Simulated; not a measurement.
Spin polarisation of the 5d9 shell in Pt. Start: [Xe] 4f14 5d(up 4.5, down 4.5) 6s(up 0.5, down 0.5); electrons of 5d are moved from spin down to spin up, other shells keep equal spins. Calculated with a radial shooting solver on a logarithmic mesh with Libxc functionals: scalar-relativistic Kohn-Sham, PBE, spin-polarised, spherical densities, finite nucleus; Fermi nuclear charge, rms radius of each element as measured or else 0.836 A^(1/3) + 0.57 fm. Estimate the energy gained and the exchange splitting at a moment of 1 Bohr magnetons.

Answer. At moment 1 the spin-polarisation energy is -0.146 eV and the 5d exchange splitting 0.586 eV, that is 0.586 eV per Bohr magneton; E = -I m^2/4 would give I = 0.585 eV.

Cost: of two timed runs behind this, the shorter took 0.28 s of wall time and the longer 0.29 s, on one thread (processor not recorded).
